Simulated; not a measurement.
## Molecular dynamics of BF$_{2}$H$_{3}$O

input.yaml

```yaml
crystal:
  periodic: [false, false, false]
  atoms:
    - { symbol: B, position_ang: [0.09594, 0.220482, 0.027742] }
    - { symbol: F, position_ang: [-0.012477, -0.023026, 1.673015] }
    - { symbol: O, position_ang: [1.324778, -0.130284, -0.456283] }
    - { symbol: H, position_ang: [1.272839, -0.905459, -1.042741] }
    - { symbol: F, position_ang: [-1.060097, -0.20828, -0.515164] }
    - { symbol: H, position_ang: [0.070868, 1.553355, 0.299937] }
    - { symbol: H, position_ang: [0.026449, 1.066814, 1.242795] }
basis:
  gaussian: { orbitals: def2-SVP }
hamiltonian:
  xc: pbe
  dispersion: d4
md:
  timestep: 0.5
  n_steps: 200
  ensemble: nve
  temperature: 100.0
  initial_velocities: maxwell_boltzmann
  seed: 9122
```

Run as:

```bash
$ dft run input.yaml --threads 1 --pin off --max-ram 2048MiB --backend cpu --events-out ev --progress --plain --runs-dir out
```

It starts at the highest image of a converged band. Of that band: The profile has 2 maxima (images 2, 7) with wells between them (image 4): this band takes more than one step, which may be the mechanism or a detour left from its start path. Neighbouring images differ by up to 1.2 eV, so the band resolves the path poorly. A vibrational analysis at the climbing image gives one clearly imaginary mode, 974i cm⁻¹: a first-order saddle point.

Output, in part (step lines, the closing report, with atoms numbered from 0):

```
md step     0: t =     0.00 fs  T =   100.0 K  F+E_penalty+E_count = -8193.27822323 eV  E_kin = 0.064630 eV  conserved = -8193.21359323 eV  (25 SCF iters)
md step     1: t =     0.50 fs  T =    98.3 K  F+E_penalty+E_count = -8193.27712063 eV  E_kin = 0.063544 eV  conserved = -8193.21357634 eV  (31 SCF iters)
md step     2: t =     1.00 fs  T =    93.7 K  F+E_penalty+E_count = -8193.27408296 eV  E_kin = 0.060550 eV  conserved = -8193.21353260 eV  (31 SCF iters)
md step     3: t =     1.50 fs  T =    87.1 K  F+E_penalty+E_count = -8193.26978993 eV  E_kin = 0.056311 eV  conserved = -8193.21347911 eV  (31 SCF iters)
md step     4: t =     2.00 fs  T =    79.9 K  F+E_penalty+E_count = -8193.26507979 eV  E_kin = 0.051646 eV  conserved = -8193.21343343 eV  (31 SCF iters)
md step     5: t =     2.50 fs  T =    73.1 K  F+E_penalty+E_count = -8193.26067393 eV  E_kin = 0.047266 eV  conserved = -8193.21340769 eV  (30 SCF iters)
md step     6: t =     3.00 fs  T =    67.4 K  F+E_penalty+E_count = -8193.25698230 eV  E_kin = 0.043577 eV  conserved = -8193.21340535 eV  (30 SCF iters)
md step     7: t =     3.50 fs  T =    62.9 K  F+E_penalty+E_count = -8193.25404760 eV  E_kin = 0.040627 eV  conserved = -8193.21342058 eV  (30 SCF iters)
[... lines left out ...]
Total energy: -8193.64160416 eV, -301.1107751030 hartree
Atom 0 at     0.131820     0.410126    -1.034903 Å, force    -1.197344    -0.085177     0.263040 eV/Å
Atom 1 at    -0.101922    -0.148016     2.515478 Å, force    -0.457592    -0.099091    -0.818855 eV/Å
Atom 2 at     1.334892    -0.076647    -0.696409 Å, force     0.618797    -0.578627     0.070081 eV/Å
Atom 3 at     1.360504    -0.937210    -0.212963 Å, force    -0.341738     0.625841    -0.115363 eV/Å
Atom 4 at    -1.023119    -0.165128    -0.593192 Å, force     0.722246     0.196690    -0.282136 eV/Å
Atom 5 at     0.035188     1.393352    -1.756817 Å, force     0.158753    -0.151271     0.171304 eV/Å
Atom 6 at     0.418024    -0.084092     3.269293 Å, force     0.496878     0.091637     0.711928 eV/Å
Dipole moment:     0.363728    -0.229115     0.473912 e Å
```

The steps, from the saved trajectory:

```csv
time (fs),T (K),potential energy less start (eV),conserved less start (meV/atom)
0,100,0.000,0.00
3,67,0.021,0.03
6,48,0.034,0.03
9,56,0.029,0.01
12,48,0.034,0.02
15,51,0.032,0.02
18,48,0.034,0.02
21,56,0.029,0.03
24,90,0.007,0.02
27,135,-0.022,0.03
30,240,-0.091,0.01
33,363,-0.170,0.04
36,528,-0.277,-0.02
39,628,-0.341,0.00
42,704,-0.390,0.05
45,783,-0.441,-0.01
48,852,-0.486,-0.03
51,868,-0.496,0.05
54,870,-0.497,0.02
57,886,-0.508,-0.04
60,857,-0.489,0.01
63,807,-0.457,0.04
66,799,-0.452,-0.02
69,789,-0.445,-0.02
72,767,-0.431,0.04
75,782,-0.441,0.00
78,800,-0.452,-0.02
81,805,-0.455,0.01
84,780,-0.439,0.03
87,741,-0.414,0.00
90,707,-0.392,0.00
93,695,-0.384,0.04
96,689,-0.381,0.02
99,680,-0.375,-0.03
```

The run went to its last step. The conserved energy stayed within 0.05 meV per atom of its start (net change 0.0069 meV per atom), so the integration is sound. The kinetic energy rose, since the run started high on the potential surface and went downhill. It ends in pieces (BFH2O + FH), so much of that is their flight and rotation, not heat. A run of 0.1 ps of so small a system gives no equilibrium averages. The orbitals stay closed-shell, which can raise the energy where a bond breaks towards radicals; this wasn't checked here.

Between its relaxed ends the band would form B1–H6, F2–H7 and break B1–F2, H6–H7. These pairs go: B1–H6 1.36 → 1.22 Å, F2–H7 1.17 → 0.92 Å, B1–F2 1.67 → 3.60 Å, H6–H7 1.06 → 5.25 Å. In the last frame they stand as after the step (other bonds may differ from the relaxed reactants and products). It ends as BFH2O + FH. Pairs count as bonded within 1.25 times the sum of covalent radii (0.12 Å more for H–H).

Last frame:

```xyz
7
Properties=species:S:1:pos:R:3
B 0.132 0.410 -1.035
F -0.102 -0.148 2.515
O 1.335 -0.077 -0.696
H 1.361 -0.937 -0.213
F -1.023 -0.165 -0.593
H 0.035 1.393 -1.757
H 0.418 -0.084 3.269
```

The run took 5.1 min on 1 thread of Arm Neoverse V1, with other jobs on the host, peak memory 0.11 GiB.
